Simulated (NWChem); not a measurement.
# AlH₃SOCl₂; SMILES of its parts S.[Al]([OH])([Cl])[Cl]

```xyz
8

Al     0.2712     0.0347    -0.3840
Cl     0.8359     1.9166     0.4368
Cl     1.2581    -1.6681     0.4295
O     -0.2898    -0.0274    -2.0102
H      0.3249     0.0741    -2.7480
S     -2.0095    -0.2438     0.5928
H     -2.6133     0.6612    -0.2073
H     -2.3648    -1.2903    -0.1835
```
Atoms are numbered in this order, from 1.

Computed with NWChem. Geometry: optimised at B3LYP/6-31G* (spherical d).

Question: Estimate the computed values for RPBE/def2-SVP. Quantities: highest occupied level (eV); orbital gap (eV); dipole (D).

Answer: 
```json
{
 "highest occupied level (eV)": "-6.55",
 "orbital gap (eV)": "5.08",
 "dipole (D)": "4.36"
}
```
